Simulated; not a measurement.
A nudged elastic band was laid between two geometries of ClGeH3O2 + H2S (10 atoms, charge 0, multiplicity 1).

Method: RKS revPBE-D4/def2-SVP.

```
movable images  : 9
climbing image  : yes
spring          : 5.0 eV/Å²
optimiser       : quadratic models (default)
start path      : through a guess of the saddle point
force threshold : 0.05 eV/Å
iteration limit : 60
end points      : relaxed
```

Initial state:

```xyz
10
Properties=species:S:1:pos:R:3
Ge -0.282 -0.506 -0.043
O -0.816 -0.084 1.589
H -0.454 0.803 1.842
O 1.484 -0.100 -0.171
H 1.687 0.195 -1.080
Cl -1.229 0.713 -1.599
H -0.586 -1.999 -0.282
S 1.233 2.432 2.039
H 1.690 1.558 1.084
H 1.750 1.665 3.040
```

Final state:

```xyz
10
Properties=species:S:1:pos:R:3
Ge -0.034 0.347 0.098
O 0.372 -0.296 2.502
H 0.687 0.532 2.919
O 1.597 -0.446 0.222
H 2.045 -0.370 -0.643
Cl -0.036 0.842 -2.075
H -1.206 -0.626 0.307
S -0.193 2.371 1.060
H 0.039 3.010 -0.122
H 1.203 -0.686 2.149
```

What changes between the two ends?

Bonds broken: Ge1–O2, S8–H10. Bonds formed: Ge1–S8, O2–H10. ClGeH3O2 + H2S becomes ClGeH3OS + H2O.

What energy profile does the band end with?

The run converged. The highest image is number 4 of 0 to 10, 1.03 eV above the first end and 1.20 eV above the last; the last end lies 0.17 eV below the first. A vibrational analysis at the climbing image gives one clearly imaginary mode, 797i cm⁻¹: a first-order saddle point. The orbitals stay closed-shell, which can raise the energy where a bond breaks towards radicals; this wasn't checked here.

```tsv
image	path coordinate (Å)	energy (eV)	Ge1–O2 (Å)	S8–H10 (Å)	Ge1–S8 (Å)
0	0.00	0.00	1.77	1.36	3.91
1	1.07	0.09	1.77	1.36	3.80
2	2.14	0.24	1.79	1.36	3.91
3	3.21	0.38	1.81	1.37	3.50
4	4.28	1.03	1.98	1.62	2.58
5	5.51	0.40	2.79	2.26	2.28
6	6.75	0.18	3.24	2.43	2.25
7	7.99	0.10	2.96	2.45	2.26
8	9.23	0.05	2.65	2.58	2.26
9	10.47	-0.07	2.53	3.01	2.25
10	11.71	-0.17	2.52	3.53	2.25
```

What is the geometry of the highest image?


```xyz
10
Properties=species:S:1:pos:R:3
Ge 0.155 0.145 0.083
O -0.097 0.072 2.047
H -1.021 -0.118 2.315
O 1.848 -0.024 -0.530
H 1.924 -0.918 -0.922
Cl -1.417 1.294 -0.959
H -0.418 -1.299 -0.121
S 0.986 2.370 1.092
H 2.230 1.877 1.351
H 0.284 1.279 2.064
```

What are the harmonic wavenumbers there?

797i, 93, 112, 143, 209, 238, 327, 370, 388, 430, 499, 546, 569, 663, 741, 773, 860, 974, 1215, 1437, 2003, 2618, 3650, 3664 cm⁻¹.

Run time: 4 min on 4 threads of Intel(R) Xeon(R) 6975P-C (Granite Rapids), with other jobs on the host, peak memory 0.21 GiB.
